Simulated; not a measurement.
Tm3+, configuration [Kr] 4d10 4f13 5s1 5p6 (not the ground configuration).

Method: scalar-relativistic Kohn-Sham, SCAN, spin-polarised, spherical densities, finite nucleus; open shells are filled with parallel spins first (spin-orbit coupling, left out, can overturn this in heavy ions); meta-GGA in the generalised Kohn-Sham scheme; Fermi nuclear charge, rms radius 5.2256 fm; computed with a radial shooting solver on a logarithmic mesh with Libxc functionals.

Energy parts (hartree):
| part | energy |
|---|---|
| total | -13564.5696 |
| kinetic | 14741.3655 |
| electron-nucleus | -33265.3816 |
| Hartree | 5244.9025 |
| exchange-correlation | -285.4560 |

Orbitals (lengths in bohr, moments of r in powers of bohr; <r^-3> diverges for s and p1/2; r(90%) holds 90 % of the orbital's charge):
orbital	occ.	eigenvalue (hartree)	<r^-3>	<1/r>	r(90%)	<r^2>
1s up	1	-2182.487	-	79.07	0.0363	0.0005486
1s down	1	-2182.481	-	79.07	0.0363	0.0005486
2s up	1	-370.0334	-	18.44	0.131	0.008508
2s down	1	-370.0280	-	18.44	0.131	0.008508
2p up	3	-326.7059	15140	16.97	0.123	0.006945
2p down	3	-326.7004	15140	16.97	0.123	0.006945
3s up	1	-84.40330	-	6.815	0.324	0.05566
3s down	1	-84.38197	-	6.816	0.323	0.05564
3p up	3	-71.19332	3286	6.348	0.329	0.05619
3p down	3	-71.17027	3288	6.349	0.329	0.05616
3d up	5	-54.87882	432.7	6.006	0.311	0.04692
3d down	5	-54.85829	432.9	6.007	0.311	0.04690
4s up	1	-17.70728	-	2.868	0.714	0.2797
4s down	1	-17.66169	-	2.866	0.715	0.2800
4p up	3	-13.34874	738.3	2.622	0.768	0.3176
4p down	3	-13.30429	737.0	2.620	0.769	0.3179
4d up	5	-7.54674	82.05	2.315	0.861	0.3802
4d down	5	-7.49931	81.95	2.314	0.861	0.3805
5s up	1	-3.11747	-	1.091	1.75	1.650
5p up	3	-2.09325	96.91	0.9194	2.06	2.258
5p down	3	-2.05665	96.28	0.9161	2.08	2.282
4f up	7	-1.24297	11.66	1.717	1.33	0.7774
4f down	6	-1.18880	11.63	1.713	1.34	0.7914

The highest occupied level is 4f down at -32.349 eV. Spin moment in Bohr magnetons: 2. The spin density at the nucleus is 476.1 e/bohr^3 (1s 1.5, 2s 0.0, 3s -3.5, 4s 5.4, 5s 472.7). The electron density at the nucleus is 1.001e+06 e/bohr^3 (large components only). Summed over all electrons, <r^2> = 32.71 bohr^2, which gives a Langevin (diamagnetic) susceptibility term of -25.9 x 10^-6 cm^3/mol. The density falls to 0.001 e/bohr^3 at r = 3.13 bohr.

Empty levels of this run are not shown, since the potential may be unsettled where no density lies.

The calculation behind this took 0.25 s of wall time on one thread (processor not recorded).
